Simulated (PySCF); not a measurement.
## ¹⁹F chemical shifts

[PySCF: GFN2-xTB structure; GIAO PBE0/pcSseg-1 shieldings; no relativistic terms; one computed conformer; no solvent model; rapidly exchanging positions averaged]

Shieldings were converted by a linear fit to measured shifts: ¹⁹F: δ = 146.13 − 0.903σ +14.6 on sp3 carbon (rms 6.0 ppm, 223 shifts, 7.0 ppm with the 5 outliers that the fit left out vs CFCl3, solution or neat liquid). Occasional misses reach two or three times the rms, and more in compound classes unlike the fitted ones.

Q: Give the ¹⁹F shifts of `O=C[C@@H](F)C(F)=C(F)F`, `FC(F)(F)c1cn[nH]n1`, `C=C/C(=P/C(F)(F)F)C(F)(F)F`, `FC(F)(F)OC1(F)C=C1`.

A: 
| compound | environment | δ (ppm) |
| --- | --- | --- |
| [O:1]=[CH:2][C@@H:3]([F:4])[C:5]([F:6])=[C:7]([F:8])[F:9] | F9: vinylic fluorine | -95.8 |
| [O:1]=[CH:2][C@@H:3]([F:4])[C:5]([F:6])=[C:7]([F:8])[F:9] | F8: vinylic fluorine | -111.4 |
| [O:1]=[CH:2][C@@H:3]([F:4])[C:5]([F:6])=[C:7]([F:8])[F:9] | F6: vinylic fluorine | -173.9 |
| [O:1]=[CH:2][C@@H:3]([F:4])[C:5]([F:6])=[C:7]([F:8])[F:9] | F4: fluorine on an sp3 carbon | -189.4 |
| FC(F)(F)c1cn[nH]n1 | fluorine of a CF3 group (×3) | -62.0 |
| [CH2:1]=[CH:2]/[C:3](=[P:4]/[C:5]([F:6])([F:7])[F:8])[C:9]([F:10])([F:11])[F:12] | F6/7/8: fluorine of a CF3 group (×3) | -47.1 |
| [CH2:1]=[CH:2]/[C:3](=[P:4]/[C:5]([F:6])([F:7])[F:8])[C:9]([F:10])([F:11])[F:12] | F10/11/12: fluorine of a CF3 group (×3) | -55.7 |
| [F:1][C:2]([F:3])([F:4])[O:5][C:6]1([F:7])[CH:8]=[CH:9]1 | F1/3/4: fluorine of an OCF3 group (×3) | -61.0 |
| [F:1][C:2]([F:3])([F:4])[O:5][C:6]1([F:7])[CH:8]=[CH:9]1 | F7: fluorine on an sp3 carbon | -101.1 |

Q: Match the shifts -62.0, -70.6, -88.3, -113.8 ppm to `C[Si@@H]1SC[C@H](C(F)(F)F)S1`, `C=C(F)[Si]1(C)[SiH2]O[SiH2]1`, `FC(F)(F)c1cn[nH]n1`, `Cc1cn(C)c(F)p1`.

A: -62.0: FC(F)(F)c1cn[nH]n1 (fluorine of a CF3 group); -70.6: C[Si@@H]1SC[C@H](C(F)(F)F)S1 (fluorine of a CF3 group); -88.3: C=C(F)[Si]1(C)[SiH2]O[SiH2]1 (vinylic fluorine); -113.8: Cc1cn(C)c(F)p1 (aryl fluorine).

Timing: 8 timed runs behind this (PBE0/pcSseg-1 NMR shielding; inputs of 11 to 17 atoms) needed 12 to 62 s of wall time each (median 35 s), on one thread of various AMD EPYC and Arm Neoverse processors (where recorded). Some hosts were shared with other jobs.
